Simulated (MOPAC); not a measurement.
Protons, H atoms and electrons added to or taken from OC=O. Gas-phase values, no solvent. One relaxed conformer stands for each flexible species; it need not be the lowest. Strings in code marks are SMILES.

Quantity: electronic energy of isomers of CHO2, doublet states, relative to `O=[C]O` (O–C–O–H torsion 0°), in kcal/mol. Semi-empirical values (MOPAC) are differences of heats of formation.

Species formed or compared: `[O]C=O` (neutral, multiplicity 2), with this geometry (Å):

```xyz
4

O      1.2240    -0.0989    -0.0743
C     -0.0104    -0.1121    -0.0156
O     -0.9833    -0.8108    -0.0682
H     -0.2303     1.0217     0.1582
```

### Question
What electronic energy of isomers of CHO2, doublet states, relative to `O=[C]O` (O–C–O–H torsion 0°) does PM3 // PBE0-D4/def2-TZVP (MOPAC) give?

### Answer
22.7 kcal/mol.
